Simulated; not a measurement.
Results of a calculation; reference values are marked as such.
All-electron atom: Kr V in [Ar] 3d10 4s2 4p2.

Level of theory: Dirac Kohn-Sham, PBE, spin-unpolarised, spherical densities, finite nucleus; open shells fill j = l - 1/2 first; Fermi nuclear charge, rms radius 4.1884 fm (a radial shooting solver on a logarithmic mesh with Libxc functionals).

Energy parts (eV):
total: -75807.102
kinetic: 77855.759
electron-nucleus: -181386.003
Hartree: 30305.116
exchange-correlation: -2581.974

Orbitals (lengths in bohr, moments of r in powers of bohr):
1s1/2: occ. 2; eigenvalue (eV) -14211.19; <r^4> 0.00001386
2s1/2: occ. 2; eigenvalue (eV) -1920.632; <r^4> 0.002720
2p1/2: occ. 2; eigenvalue (eV) -1741.276; <r^4> 0.001861
2p3/2: occ. 4; eigenvalue (eV) -1687.427; <r^4> 0.002022
3s1/2: occ. 2; eigenvalue (eV) -320.2204; <r^4> 0.1643
3p1/2: occ. 2; eigenvalue (eV) -256.8334; <r^4> 0.1850
3p3/2: occ. 4; eigenvalue (eV) -248.8934; <r^4> 0.1994
3d3/2: occ. 4; eigenvalue (eV) -138.3764; <r^4> 0.2878
3d5/2: occ. 6; eigenvalue (eV) -137.0629; <r^4> 0.2954
4s1/2: occ. 2; eigenvalue (eV) -72.7395; <r^4> 7.935
4p1/2: occ. 2; eigenvalue (eV) -56.9622; <r^4> 12.37
4p3/2: occ. 0; eigenvalue (eV) -55.9770; <r^4> 13.10

The highest occupied level is 4p1/2 at -56.962 eV. The electron density at the nucleus is 4.944e+04 e/bohr^3. For comparison, the ionisation energy in NIST's Atomic Spectra Database is 64.7 eV (semi-empirical). In exact Kohn-Sham theory the highest level is minus the ionisation energy, but local and semilocal functionals leave it too shallow, through self-interaction and a potential that decays too fast; potentials with the right tail come closer. The density falls to 0.001 e/bohr^3 at r = 3.05 bohr. Summed over all electrons, <r^2> = 17.02 bohr^2, which gives a Langevin (diamagnetic) susceptibility term of -13.5 x 10^-6 cm^3/mol.

Beside tabulated values, note that spin-unpolarised runs miss the spin-polarisation part of the exchange energy of open shells.

The calculation behind this took 0.08 s of wall time on one thread (processor not recorded).
